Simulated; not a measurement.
Si-N bond lengths (Å) of neutral closed-shell molecules, written as SMILES: in each the longest such bond at B3LYP-D3(BJ)/def2-TZVP, beside the same bond after optimisation at HF/STO-3G from that structure, whose symmetry is kept, so that a structure may be a saddle point there. B3LYP-D3(BJ)/def2-TZVP serves to compare with and is no measurement.

The rows were drawn at random among computed neutral closed-shell members with both values; the withheld row is one of them. Species whose geometry shows other bonds than their SMILES are left out. Runs that failed or changed their bonding are left out, and none for the size of its difference.

```csv
species,HF/STO-3G (x),B3LYP-D3(BJ)/def2-TZVP (y)
C=CN([SiH3])[SiH3],1.744,1.749
N[SiH2][SiH2]N,1.760,1.733
[Si](N)(CC)(N)N [triaminosilylethane],1.730,1.726
CC(C)(C)N[SiH3] [2-methyl-N-silylpropan-2-amine],1.747,1.721
C[SiH2]N[SiH](C)C,1.721,1.735
N[SiH](N)N,1.727,1.720
```

Fit a constant shift, y = x + a, and use it for C[Si](N)(N)C, where HF/STO-3G gives 1.738 Å.

The mean of y - x is a = -0.0075 Å, and the rows scatter about it by 0.0150 Å (root mean square). Prediction for C[Si](N)(N)C: 1.730 Å. The length at B3LYP-D3(BJ)/def2-TZVP is 1.723 Å, so the fit misses by +0.007 Å, against +0.015 Å without it. The fit is meant for species like these alone.
